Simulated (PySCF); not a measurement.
3-bromobuta-1,2-diene (C4H5Br), SMILES C=C=C(C)Br. Heavy atoms are numbered as in [CH2:1]=[C:2]=[C:3]([CH3:4])[Br:5]. Hydrogens are named by the atom that carries them.

Geometry optimised at B3LYP-D3(BJ)/def2-SVP.

The numbers are results of CAM-B3LYP/def2-TZVP in PySCF, not measurements.

ESP charges are fitted to the potential on shells at 1.4 to 2.0 van der Waals radii. Atomic charges (e), one atom of each kind:

```
atom      ESP fit    IAO  meta-Löwdin  Löwdin  Mulliken
--------  -------  -----  -----------  ------  --------
C1 (CH2)    -0.52  -0.33        -0.27   -0.19     -0.28
C2           0.07   0.01         0.01   -0.10      0.08
C3           0.10      …        -0.03   -0.41     -0.09
C4 (CH3)    -0.46  -0.41        -0.32   -0.29     -0.35
Br5         -0.12      …        -0.06    0.30     -0.07
H on C1      0.23      …         0.14    0.14      0.15
H on C4      0.15   0.16         0.13    0.13      0.14
```

Problem. What belongs in the gaps? (An estimate is asked for; the answer gives what the named calculation found.)

Solution. 
- C3, IAO: -0.07
- Br5, IAO: -0.02
- H on C1, IAO: 0.17

Computed Mayer and Wiberg (Löwdin basis) orders of the bonds:
```csv
bond,Mayer,Wiberg
C1–C2,1.94,2.16
C2–C3,1.85,2.00
C3–C4,0.91,1.28
C3–Br5,1.14,1.46
```
